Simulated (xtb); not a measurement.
IIn, charge +1, doublet, geometry from GFN2-xTB (such geometries of metal compounds can be far from the true shape) (a state made from the parent by changing its charge; the spin is typed, not shown lowest).

The xtb input:
```
$ xtb mol.xyz --gfn 0 --chrg 1 --uhf 1 --json

# file mol.xyz
2

In    -0.00000000    -0.00000000    -1.69320062
I      0.00000000     0.00000000     1.56541190
```

Problem. What does this run give for the partial charges in atom order, total energy?

Solution. 
| Property | Value |
|---|---|
| partial charges in atom order | In1 0.82, I2 0.18 |
| total energy | -2.9992 Eh |
